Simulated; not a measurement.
Reactions of `[CH3][Ga]([Cl])[N]=C=O`.

Isolated molecules relaxed with PBE0-D4/def2-TZVP; ΔE leaves out vibrations. CBS: MP2 limit from def2 TZ/QZ plus the TZ coupled-cluster correction, frozen cores. This one scheme is used for every species, atoms too. For atomizations the MP2-based limit and the directly extrapolated one differ by several kJ/mol either way, and by 10 to 25 for some Ge, Se and Sn compounds, so smaller differences from it don't rank the levels. Functionals use def2-TZVPP. Open shells (•) are unrestricted, without spin–orbit coupling. Spin–orbit coupling would lower the free atoms: a little for C, Cl, O; clearly for Ga. def2 core potentials past Kr. Bonds to Ga, In are less sure, by a few kJ/mol each and by 10 to 20 or more in all where they break to atoms, as the def2 sets lack core-valence functions. Scalar relativity is left out up to krypton. Each species was taken in one conformer, which may not be the lowest.

```
                                                                   reaction  revPBE-D4 (kJ/mol)  B97M-V (kJ/mol)  PBE-D4 (kJ/mol)  ωB97X-V (kJ/mol)
               `[CH3][Ga]([Cl])[N]=C=O` → 2 C• + Cl• + Ga• + 3 H• + N• + O•                3665             3664             3784              3659
        `[CH3][Ga]([Cl])[N]=C=O` + SiH₄ → `[CH3][Ga]([SiH3])[Cl]` + `N=C=O`                  52               64               48                71
                 `[CH3][Ga]([Cl])[N]=C=O` + H₂ → `[CH3][GaH][Cl]` + `N=C=O`                  66               57               61                66
           `[CH3][Ga]([Cl])[N]=C=O` + HCl → `[CH3][Ga]([Cl])[Cl]` + `N=C=O`                 -40              -42              -43               -37
`[CH3][Ga]([Cl])[N]=C=O` + `[SH][InH2]` → `C[S][InH2]` + `O=C=[N][GaH][Cl]`                  59               60               62                65
```

**Question.** Give the CCSD(T)/CBS values in the same order. (An estimate is asked.)

**Answer.** The calculation gave: 3638, 71, 73, -33, 69 kJ/mol.

Largest T1 diagnostic: 0.018, for `N=C=O`.

Wall times of runs on species here (2 to 10 atoms): revPBE-D4/def2-TZVPP single point (11 runs), 0.1 to 4.1 s each; PBE-D4/def2-TZVPP single point (11 runs), 0.1 to 5.5 s each; B97M-V/def2-TZVPP single point (11 runs), 0.15 to 21 s each; wB97X-V/def2-TZVPP single point (11 runs), 0.15 to 17 s each; CCSD(T)/def2-TZVPP single point (11 runs), 0.1 s to 6.5 min each; PBE0-D4/def2-TZVP vibrational analysis (11 runs), 0.15 s to 3.7 min each. They ran on 2 to 4 threads of Arm Neoverse V1 or Intel Xeon Platinum 8581C (where recorded). Some hosts were shared with other jobs. The program was a development build.
